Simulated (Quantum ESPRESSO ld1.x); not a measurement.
Q: The mean radii <r> (bohr) of the occupied orbitals of an atom or ion are listed with their occupations. Method: Dirac Kohn-Sham, PW91, spin-unpolarised, spherical densities, point nucleus; computed with ld1.x of Quantum ESPRESSO 7.5.

orbital     occ.      <r>
1s1/2          2  0.01342
2s1/2          2  0.05554
2p1/2          2  0.04493
2p3/2          4  0.05531
3s1/2          2   0.1447
3p1/2          2   0.1359
3p3/2          4   0.1546
3d3/2          4   0.1332
3d5/2          6   0.1387
4s1/2          2   0.3143
4p1/2          2   0.3125
4p3/2          4   0.3493
4d3/2          4   0.3456
4d5/2          6   0.3566
4f5/2          6   0.3448
4f7/2          8   0.3502
5s1/2          2   0.6532
5p1/2          2   0.6789
5p3/2          4   0.7580
5d3/2          4   0.8465
5d5/2          6   0.8744
6s1/2          2    1.439
6p1/2          2    1.608
6p3/2          4    1.849
5f5/2    1.71429    1.380
5f7/2    2.28571    1.425
7s1/2          1    3.700
6d3/2        0.4    2.832
6d5/2        0.6    2.980

Name the element and its charge. Open shells, if any, are shared by 2j + 1.

A: Z = 93, neptunium, charge +1: Np+ in [Rn] 5f4 6d1 7s1. The 1s radius gives Z: for a bare nucleus <r> = (2 gamma + 1)/(2Z) with gamma = sqrt(1 - (Z/c)^2), 0.01327 bohr for Z = 93, and screening makes it slightly larger (0.01342 here). The occupations add up to 92, and the charge is Z minus that.

Cost: the calculation behind this took 1 s of wall time on one thread (processor not recorded).
